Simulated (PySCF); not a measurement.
## Curvature of the energy in the electron number along the halogens, charge +1

Calculated with PySCF 2.14, in def2-SVP, non-relativistic, def2-SVP with the def2 core potential (60 electrons), ECP: one orbital is emptied in steps, and each cell gives the departure of E from the straight line at half an electron, in eV (from a cubic fit). The exact functional gives zero.

| species | orbital | LDA | PBE | r2SCAN | PBE0 | BHandHLYP | LC-wPBE | wB97X | UHF |
| --- | --- | --- | --- | --- | --- | --- | --- | --- | --- |
| F⁺ | 2p beta | -2.30 | -2.25 | -1.97 | -1.55 | -0.91 | -0.90 | -0.87 | 0.51 |
| Cl⁺ | 3p beta | -1.42 | -1.37 | -1.25 | -0.97 | -0.63 | -0.24 | -0.34 | 0.22 |
| Br⁺ | 4p beta | -1.27 | -1.22 | -1.11 | -0.87 | -0.57 | -0.16 | -0.30 | 0.18 |
| At⁺ | 6p beta | -1.04 | -1.00 | -0.89 | -0.72 | -0.48 | -0.06 | -0.23 | 0.14 |

**Question.** How does the mean departure depend on the functional?

**Answer.** LDA -1.51 eV; PBE -1.46 eV; r2SCAN -1.31 eV; PBE0 -1.03 eV; BHandHLYP -0.65 eV; LC-wPBE -0.34 eV; wB97X -0.44 eV; UHF 0.26 eV. Semilocal functionals are convex (delocalisation error), Hartree-Fock is concave or straight, and exact exchange removes curvature roughly in proportion to its share, so among the functionals the range-separated hybrids usually come closest to zero.

No spin-orbit coupling is included.

Time and hardware: 24 of the runs behind this (PySCF) needed 0.05 to 4.5 s of wall time each (median 0.6 s), on one thread of Arm Neoverse V1 or Arm Neoverse V2. The hosts were shared with other jobs, which can slow a run.
